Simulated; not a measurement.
Values are calculated unless marked as measured or tabulated.
Au3+, 76 electrons, occupied as [Kr] 4d10 4f14 5s1.75 5p6 5d8 6p0.25 (fractional occupations, a model configuration). Level of theory: scalar-relativistic Kohn-Sham, HCTH/407, spin-polarised, spherical densities, point nucleus; open shells are filled with parallel spins first (spin-orbit coupling, left out, can overturn this in heavy ions) (a radial shooting solver on a logarithmic mesh with Libxc functionals).

Unscreened Slater integrals over Kohn-Sham orbitals (cm^-1). They are taken over the spin-up orbitals.

integral    value
F0(6p,6p)   71995
F2(6p,6p)   39391
F0(6p,5d)   87266
F2(6p,5d)   30234
G1(6p,5d)   12733
G3(6p,5d)   10865
F0(6p,5p)   90423
F2(6p,5p)   23145
G0(6p,5p)  4257.8
G2(6p,5p)  5821.5
F0(6p,4f)   95527
F2(6p,4f)   10993
G2(6p,4f)  2644.7
G4(6p,4f)  2471.7
F0(5d,5d)  141460
F2(5d,5d)   74331
F4(5d,5d)   49599
F0(5d,5p)  159000
F2(5d,5p)   79981
G1(5d,5p)   96824
G3(5d,5p)   60214
F0(5d,4f)  181810
F2(5d,4f)   43531
F4(5d,4f)   20406
G1(5d,4f)   13981
G3(5d,4f)   13379
G5(5d,4f)   10765
F0(5p,5p)  186820
F2(5p,5p)  100930
F0(5p,4f)  230050
F2(5p,4f)   71490
G2(5p,4f)   26802
G4(5p,4f)   22814
F0(4f,4f)  404360
F2(4f,4f)  201080
F4(4f,4f)  128100
F6(4f,4f)   92734

Derived for the open shells (J is the average intra-shell exchange parameter used in DFT+U). 5d: Racah B = F2/49 - 5 F4/441 = 954.6 cm^-1, C = 35 F4/441 = 3936 cm^-1, C/B = 4.12, F4/F2 = 0.667, J = (F2 + F4)/14 = 8852 cm^-1. 6p: J = F2/5 = 7878 cm^-1.

The calculation behind this took 0.45 s (wall time) on one thread of Arm Neoverse N1. The host was shared with other jobs, which can slow a run.
